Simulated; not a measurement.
Calculated with an electronic-structure code (gas phase, PBE0-D4/def2-TZVP geometries, no zero-point term in ΔE). CCSD(T)/CBS is the MP2 limit (def2-TZVPP, def2-QZVPP) plus CCSD(T) − MP2 in def2-TZVPP, frozen cores. This one scheme is used for every species. Functionals use def2-TZVPP. B3LYP here is the variant with VWN-RPA as its local correlation; programs differ in this. HSE06 is defined as in plane-wave codes. For As outer-core shells are correlated without core-valence functions, which leaves a few kJ/mol of doubt a bond. Scalar relativity is left out up to krypton. One conformer a species, not always the lowest.

Consider the substitution at a C–O bond: `C#COC=N` + `N[AsH][SiH3]` → `C#CN[AsH][SiH3]` + `N=CO`.

```tsv
level	ΔE (kcal/mol)	difference from CCSD(T)/CBS
LDA (SPW92)	-15.6	-1.2
PBE-D4	-15.4	-1.0
BLYP-D4	-15.1	-0.7
r2SCAN-D4	-15.1	-0.7
B97M-V	-14.6	-0.2
PBE0-D4	-15.9	-1.5
B3LYP-D4	-15.7	-1.3
r2SCAN0-D4	-15.7	-1.3
HSE06-D4	-16.0	-1.6
BHLYP-D4	-16.2	-1.8
CAM-B3LYP-D4	-15.5	-1.1
ωB97X-V	-14.7	-0.3
ωB97M-V	-14.9	-0.5
B2PLYP	-15.0	-0.6
PBE-QIDH	-15.6	-1.2
PBE	-15.1	-0.7
revPBE	-15.0	-0.6
BLYP	-14.7	-0.3
r2SCAN	-15.0	-0.6
PBE0	-15.6	-1.2
B3LYP	-15.2	-0.8
r2SCANh	-15.2	-0.8
r2SCAN0	-15.6	-1.2
BHLYP	-15.6	-1.2
CAM-B3LYP	-15.1	-0.7
LC-ωPBE	-15.3	-0.9
RPA@PBE/def2-TZVPP	-13.6	0.8
HF/def2-SVP	-17.4	-3.0
MP2/def2-SVP	-16.6	-2.2
CCSD/def2-SVP	-16.0	-1.6
HF/def2-TZVPP	-15.7	-1.3
MP2/def2-TZVPP	-15.1	-0.7
SCS-MP2/def2-TZVPP	-14.6	-0.2
CCSD/def2-TZVPP	-14.5	-0.1
CCSD(T)/def2-TZVPP	-14.1	0.3
HF/def2-QZVPP	-15.6	-1.2
MP2/def2-QZVPP	-15.3	-0.9
SCS-MP2/def2-QZVPP	-14.7	-0.3
MP2/CBS(def2)	-15.4	-1.0
CCSD/CBS(def2)	-14.8	-0.4
CCSD(T)/CBS	-14.4	0
```

Largest T1 diagnostic among the species: 0.015.

From BLYP to BHLYP (50 % exact exchange), in def2-TZVPP and without D4, ΔE moves by −0.9 kcal/mol. Leaving LDA and LC-ωPBE aside and taking each functional with its dispersion term where it has one, the values spread over 1.5 kcal/mol, from BHLYP-D4 to B97M-V.

CCSD(T)/CBS has its own doubt, a few kJ/mol and more with outer-core shells, so smaller differences from it don't rank the levels.

Wall times of runs on species here (6 to 11 atoms): BLYP-D4/def2-TZVPP single point (4 runs), 0.75 to 3.1 s each on 2 to 4 threads; PBE0-D4/def2-TZVPP single point (4 runs), 0.85 to 6 s each on 2 to 4 threads; B3LYP-D4/def2-TZVPP single point (4 runs), 1.1 to 7 s each on 2 to 4 threads; wB97X-V/def2-TZVPP single point (4 runs), 2.7 to 12 s each on 2 to 4 threads; PBE0-D4/def2-TZVP relaxation (4 runs), 8 to 49 s each on 2 to 4 threads; CCSD(T)/def2-QZVPP single point, 9.2 min on 2 threads. They ran on various AMD EPYC and Arm Neoverse processors. The hosts were shared, and the program was a development build.
